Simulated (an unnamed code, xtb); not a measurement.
## Relative energy of two isomers of C3H6O3S2

Structure a: `O=S(=O)(O)[C@@H]1CCS1`, a singlet. Structure b: `O=S1(=O)CCSCO1`, a singlet. Both are isolated molecules in the gas phase, relaxed with PBE-D3(BJ)/def2-SVP, each in the lowest conformer that the search found.

**Question.** Which of the two would you expect CCSD(T)/def2-SVP + ΔMP2/def2-TZVPP electronic energies to favour?

**Answer.** Structure b; the calculation gives E(b) − E(a) = −6.4 kcal/mol.

Level by level:

| level | geometry | E(b) − E(a) (kcal/mol) | departure from the last row (kcal/mol) | job, with rough time for the two |
| --- | --- | --- | --- | --- |
| GFN2-xTB | GFN2-xTB | −12.7 | −6.3 | optimisation |
| HF/STO-3G | GFN2-xTB | −23.3 | −16.9 | single point, 0.5 s |
| r2SCAN-D4/def2-SVP | GFN2-xTB | −9.5 | −3.2 | single point, 4.5 s |
| PBE-D3(BJ)/def2-SVP | PBE-D3(BJ)/def2-SVP | −8.7 | −2.3 | optimisation, 36 s |
| HF/def2-SVP | PBE-D3(BJ)/def2-SVP | −9.0 | −2.6 | part of the CCSD(T) run |
| MP2/def2-SVP | PBE-D3(BJ)/def2-SVP | −6.8 | −0.4 | part of the CCSD(T) run |
| CCSD(T)/def2-SVP | PBE-D3(BJ)/def2-SVP | −7.8 | −1.4 | single point |
| CCSD(T)/def2-SVP + ΔMP2/def2-TZVPP | PBE-D3(BJ)/def2-SVP | −6.4 |  | single point, 1.7 min |

As drawn, b has 1 C–O, 1 C–H in place of 1 C–C, 1 O–H. Structure a has a 4-membered ring, b a 6-membered ring.

The levels shown agree on the order. The largest departure from CCSD(T)/def2-SVP + ΔMP2/def2-TZVPP is that of HF/STO-3G, 16.9 kcal/mol. The last row adds to CCSD(T) the change of the MP2 difference between the two basis sets, here +1.4 kcal/mol.

With thermal terms from frequencies at re-optimised GFN2-xTB minima (ideal gas, soft modes damped towards free rotors, one conformer each, 298.15 K, 1 atm): on the last row, ΔE + ΔZPE = −5.4, ΔH = −6.0, ΔG = −4.4 kcal/mol.

The correlated steps freeze 16 core orbitals. Mirror images aren't counted in ΔG. Programs: unnamed code, xtb 6.7.1; the last row on 4 threads of Arm Neoverse V1 on a shared host.

Wall-clock times with 14 atoms in the input: unnamed code (10 runs), 0.24 to 42 s each. They ran on 4 threads of Arm Neoverse V1. The machines were shared with other jobs. The unnamed code was a development build.
